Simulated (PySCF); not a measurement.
C2H7NSi2, SMILES N[Si@@H]1C=C[SiH2]1. Atoms are numbered in the order given.

```xyz
12

N      2.2240    -0.6808     0.1354
Si     0.8188     0.1265    -0.4516
C     -0.1264     1.3950     0.5936
C     -1.3938     0.9141     0.6525
Si    -1.3329    -0.7747    -0.1975
H      2.2295    -1.1837     1.0139
H      3.1542    -0.4050    -0.1536
H      1.2159     0.6801    -1.7837
H      0.1692     2.3518     1.0477
H     -2.2225     1.4569     1.1274
H     -2.2826    -0.9893    -1.3372
H     -1.5135    -1.9241     0.7487
```

Geometry optimised at PBE0-D3(BJ)/def2-SVP. The structure was generated by enumeration; whether it is a known compound was not checked. One conformer was computed; it need not be the lowest.

Level of theory: PBE/def2-TZVP (PySCF).

Atomic charges (e):

| atom | meta-Löwdin | Löwdin | IAO | Mulliken |
|---|---|---|---|---|
| N1 | -0.71 | -0.25 | -0.83 | -0.58 |
| Si2 | 0.60 | 0.11 | 0.73 | 0.30 |
| C3 | -0.34 | -0.25 | -0.42 | -0.19 |
| C4 | -0.30 | -0.26 | -0.38 | -0.16 |
| Si5 | 0.27 | 0.19 | 0.37 | 0.05 |
| H6 | 0.24 | 0.16 | 0.27 | 0.23 |
| H7 | 0.24 | 0.16 | 0.27 | 0.23 |
| H8 | -0.09 | -0.02 | -0.12 | -0.03 |
| H9 | 0.12 | 0.12 | 0.15 | 0.10 |
| H10 | 0.12 | 0.12 | 0.15 | 0.11 |
| H11 | -0.08 | -0.03 | -0.10 | -0.03 |
| H12 | -0.08 | -0.03 | -0.10 | -0.03 |

Computed Mayer and Wiberg (Löwdin basis) orders of the bonds:
| bond | Mayer | Wiberg |
|---|---|---|
| N1–Si2 | 1.20 | 1.57 |
| Si2–C3 | 0.90 | 1.08 |
| C3–C4 | 1.82 | 2.04 |
| Si2–Si5 | 0.93 | 1.01 |
| C4–Si5 | 0.98 | 1.14 |
| N1–H6 | 0.92 | 0.96 |
| N1–H7 | 0.92 | 0.95 |
| Si2–H8 | 0.92 | 0.89 |
| C3–H9 | 0.92 | 0.87 |
| C4–H10 | 0.92 | 0.87 |
| Si5–H11 | 0.92 | 0.94 |
| Si5–H12 | 0.92 | 0.93 |
